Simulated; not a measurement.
The numbers below are computed, except where a source is named.
Correlation energies from several functionals, in hartree. Species: Hg2+ [Xe] 4f14 5d10; Fr [Rn] 7s1; Ba [Xe] 6s2. Code: a radial shooting solver on a logarithmic mesh with Libxc functionals. Model: non-relativistic Kohn-Sham, exchange-only B88, spin-polarised, spherical densities, point nucleus. Every spin shell is full or empty, so the densities are truly spherical. Functionals are evaluated on that one density, not self-consistently.

functional     Hg2+       Fr       Ba
PW92        -8.2411  -9.0757  -5.3541
VWN5        -8.2749  -9.1116  -5.3766
PZ          -8.2476  -9.0863  -5.3552
Wigner      -4.2431  -4.6652  -2.9684
Chachiyo    -8.1517  -8.9792  -5.2859
PBE         -4.8550  -5.3659  -3.0064
PBEsol      -5.4289  -6.0015  -3.4002
LYP         -4.2857  -4.7023  -2.8310
P86         -5.4462  -6.0344  -3.4203
PW91        -5.2077  -5.7534  -3.2466
TPSS        -4.8526  -5.3620  -3.0091
r2SCAN      -4.8888  -5.4168  -3.0341
B95         -6.0252  -6.6723  -3.6857
Tao-Mo      -4.7474  -5.2466  -2.9078

Time and hardware: 3 timed runs behind this took 0.36 to 0.46 s of wall time each, on one thread (processor not recorded).
